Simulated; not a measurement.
The numbers below are computed, except where a source is named.
Species: Db XV. Configuration: [Hg] 5f5 6p5 7p1 (not the ground configuration).

Code: a radial shooting solver on a logarithmic mesh with Libxc functionals. Model: scalar-relativistic Kohn-Sham, PBE, spin-unpolarised, spherical densities, finite nucleus; Fermi nuclear charge, rms radius 5.96 fm (estimated from 0.836 A^(1/3) + 0.57 fm).

Energy parts (hartree):
| part | energy |
|---|---|
| total | -39379.8298 |
| kinetic | 49587.5015 |
| electron-nucleus | -101665.9099 |
| Hartree | 13288.2856 |
| exchange-correlation | -589.7070 |

Orbitals (lengths in bohr, moments of r in powers of bohr; r(max) is where P^2 peaks; r(90%) holds 90 % of the orbital's charge):
| orbital | occ. | eigenvalue (hartree) | <r^2> | <1/r> | r(max) | r(90%) |
|---|---|---|---|---|---|---|
| 1s | 2 | -5951.036 | 0.0001756 | 159.7 | 0.006214 | 0.0208 |
| 2s | 2 | -1183.712 | 0.002575 | 37.73 | 0.03880 | 0.0730 |
| 2p | 6 | -930.2740 | 0.002515 | 28.72 | 0.03476 | 0.0743 |
| 3s | 2 | -319.7071 | 0.01660 | 13.66 | 0.1112 | 0.177 |
| 3p | 6 | -251.3346 | 0.01900 | 11.20 | 0.1176 | 0.192 |
| 3d | 10 | -203.9107 | 0.01606 | 10.19 | 0.09690 | 0.181 |
| 4s | 2 | -95.90281 | 0.07455 | 5.997 | 0.2462 | 0.367 |
| 4p | 6 | -73.67166 | 0.09101 | 5.046 | 0.2701 | 0.408 |
| 4d | 10 | -55.58396 | 0.09802 | 4.540 | 0.2724 | 0.430 |
| 4f | 14 | -37.94338 | 0.09030 | 4.199 | 0.2310 | 0.426 |
| 5s | 2 | -31.30341 | 0.2911 | 2.834 | 0.4942 | 0.717 |
| 5p | 6 | -23.90572 | 0.3745 | 2.395 | 0.5559 | 0.816 |
| 5d | 10 | -17.33366 | 0.4714 | 2.071 | 0.6099 | 0.926 |
| 5f | 5 | -11.05969 | 0.6416 | 1.716 | 0.6751 | 1.10 |
| 6s | 2 | -12.44240 | 1.066 | 1.399 | 0.9547 | 1.36 |
| 6p | 5 | -10.00946 | 1.411 | 1.186 | 1.097 | 1.57 |
| 6d | 0 | -7.71293 | 1.917 | 1.005 | 1.271 | 1.83 |
| 7s | 0 | -6.56336 | 3.243 | 0.7876 | 1.727 | 2.35 |
| 7p | 1 | -5.57678 | 4.167 | 0.6881 | 1.972 | 2.66 |

The highest occupied level is 7p at -151.75 eV. The configuration is held as typed, so some empty levels lie below it. The density falls to 0.001 e/bohr^3 at r = 3.00 bohr.

Time and hardware: the calculation behind this took 0.18 s (wall time) on one thread (processor not recorded).
